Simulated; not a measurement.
The numbers below are computed, except where a source is named.
Correlation energies from several functionals, in hartree. Species: Zn [Ar] 3d10 4s2; Sb3+ [Kr] 4d10 5s2; H 1s1; Cd [Kr] 4d10 5s2. Level of theory: non-relativistic Kohn-Sham, exchange-only LDA, spin-polarised, spherical densities, point nucleus (a radial shooting solver on a logarithmic mesh with Libxc functionals). Every spin shell is full or empty, so the densities are truly spherical. Functionals are evaluated on that one density, not self-consistently.

\begin{tabular}{lrrrr}
functional & Zn & Sb3+ & H & Cd \\ \hline
PW92 & -2.6504 & -4.7259 & -0.021565 & -4.5479 \\
VWN5 & -2.6627 & -4.7466 & -0.021526 & -4.5677 \\
PBE & -1.3984 & -2.6201 & -0.0056618 & -2.5306 \\
PBEsol & -1.6054 & -2.9654 & -0.0075997 & -2.8675 \\
LYP & -1.4292 & -2.4949 & 0 & -2.4236 \\
AM05 & -2.4389 & -4.4048 & -0.018837 & -4.2319 \\
revTPSS & -1.4270 & -2.6523 & 0 & -2.5661 \\
SCAN & -1.4241 & -2.6183 & 0 & -2.5388 \\
B95 & -1.6734 & -3.2218 & 0 & -3.0745 \\
\end{tabular}

Cost: 4 timed runs behind this took 0.15 to 0.4 s of wall time each, on one thread of Intel Xeon Platinum 8259CL. The hosts were shared, so the times are rough.
